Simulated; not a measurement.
`C[Si]F` + `CB(F)[SeH]` → `C[Se]B(C)F` + `F[SiH]` at 500 K and 1 bar (substitution at a C–Si bond).

Gas-phase electronic energies from the program, PBE0-D4/def2-TZVP geometries. CCSD(T)/CBS is the MP2 limit (def2-TZVPP, def2-QZVPP) plus CCSD(T) − MP2 in def2-TZVPP, frozen cores. This one scheme is used for every species. For Se outer-core shells are correlated without core-valence functions, which leaves a few kJ/mol of doubt a bond. Scalar relativity is left out up to krypton. One conformer a species, not always the lowest.

| species | CCSD(T)/CBS energy (Eh) | H − E (kJ/mol) | S (J/(mol·K)) |
| --- | --- | --- | --- |
| `C[Si]F` | -428.74649 | 127.8 | 324.5 |
| `CB(F)[SeH]` | -2565.84504 | 173.4 | 375.8 |
| `C[Se]B(C)F` | -2605.10413 | 261.9 | 434.6 |
| `F[SiH]` | -389.46371 | 40.7 | 260.3 |

H − E and S are ideal-gas, rigid-rotor, harmonic terms from PBE0-D4/def2-TZVP, for one conformer and one mirror image of each species. 1 Eh = 2625.50 kJ/mol, R = 8.31446 J/(mol·K).

Q: By hand: ΔE, ΔH, ΔS and ΔG.

A: ΔE = (-2605.10413) + (-389.46371) − (-428.74649) − (-2565.84504) = 0.02369 Eh = 62.2 kJ/mol. Δ(H − E) = 261.9 + 40.7 − 127.8 − 173.4 = 1.4, so ΔH = 63.6 kJ/mol. ΔS = 434.6 + 260.3 − 324.5 − 375.8 = -5.4 J/(mol·K). ΔG = 63.6 − 500 × (-5.4)/1000 = 66.3 kJ/mol.

Q: By hand: the equilibrium constant, and the temperature at which ΔG would vanish if ΔH and ΔS stayed fixed.

A: log₁₀ K = −ΔG/(RT ln 10) = -6.9. ΔH and −TΔS have one sign here, so there is no such temperature.

The number of gas molecules stays the same, so ΔS is small and ΔH decides. A doubt of 5 kJ/mol in ΔE shifts log₁₀ K by 0.5 here. Other conformers and mirror images would add mixing entropy, several J/(mol·K) or more a flexible species. Modes under 60 cm⁻¹, often nearly free rotors, make the harmonic entropy too high. These are equilibria of isolated gas molecules and say nothing of rates. Largest T1 diagnostic: 0.015 (customary marks: 0.02 for closed shells, 0.045 for open ones).

ΔS is within the doubt of such terms, so its sign, and with it that verdict, could turn.

Wall times of runs on species here (3 to 11 atoms): PBE0-D4/def2-TZVPP single point (4 runs), 0.4 to 6 s each; PBE0-D4/def2-TZVP relaxation (4 runs), 3 to 46 s each; MP2/def2-QZVPP single point (2 runs), 12 to 51 s each; CCSD(T)/def2-TZVPP single point (4 runs), 0.75 s to 8.1 min each; PBE0-D4/def2-TZVP vibrational analysis (4 runs), 3.7 s to 5.4 min each; CCSD(T)/def2-QZVPP single point (2 runs), 4.4 s to 2 min each. They ran on 2 to 4 threads of Arm Neoverse N1 (where recorded). Some hosts were shared, and the program was a development build.
